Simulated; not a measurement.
Results of a calculation; reference values are marked as such.
All-electron atom: Se17+ in [Ne] 3s2 3p4.5 4f0.5 (fractional occupations, a model configuration).

Code: a radial shooting solver on a logarithmic mesh with Libxc functionals. Model: Dirac Kohn-Sham, LDA (Slater exchange, Perdew-Wang correlation), spin-unpolarised, spherical densities, point nucleus; open shells fill j = l - 1/2 first.

Energy parts (eV):
total: -61667.307
kinetic: 63266.738
electron-nucleus: -137626.324
Hartree: 14424.934
exchange-correlation: -1732.655

Orbitals (lengths in bohr, moments of r in powers of bohr):
orbital  occ.  eigenvalue (eV)      <r>
1s1/2       2        -13128.98  0.04414
2s1/2       2        -2246.366   0.1944
2p1/2       2        -2086.403   0.1672
2p3/2       4        -2044.233   0.1709
3s1/2       2        -743.9191   0.5032
3p1/2       2        -689.8082   0.4906
3p3/2     2.5        -681.1035   0.4969
3d3/2       0        -596.7311   0.4506
3d5/2       0        -594.9864   0.4524
4s1/2       0        -357.7154   0.9998
4p1/2       0        -336.5341    1.008
4p3/2       0        -333.6316    1.017
4f5/2     0.5        -274.7768   0.9262
4f7/2       0        -274.6151   0.9271
5f5/2       0        -171.3757    1.682
5f7/2       0        -171.2938    1.683

The highest occupied level is 4f5/2 at -274.78 eV. The configuration is held as typed, so some empty levels lie below it. Summed over all electrons, <r^2> = 2.631 bohr^2, which gives a Langevin (diamagnetic) susceptibility term of -2.08 x 10^-6 cm^3/mol. The density falls to 0.001 e/bohr^3 at r = 1.76 bohr.

Cost: the calculation behind this took 0.08 s of wall time on one thread (processor not recorded).
